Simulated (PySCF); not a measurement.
**Electron correlation in I⁻ (iodine, charge -1)**

[Xe], closed-shell 1S. Computed with PySCF 2.14 in aug-cc-pwCVTZ-PP with ECP28MDF, with scalar relativity through the core potential. Frozen: 4s2 4p6 4d10; 8 electrons correlated.

| level | correlation energy (mhartree) |
| --- | --- |
| CCSD | -167.25 |
| (T) | -7.37 |
| CCSD(T) | -174.62 |

Diagnostics: T1 = 0.0054, D1 = 0.0112, largest double amplitude 0.030.

Q: Is a single reference adequate?

A: Yes, within this model without spin-orbit coupling: T1 lies below 0.03 and no double amplitude reaches 0.07.
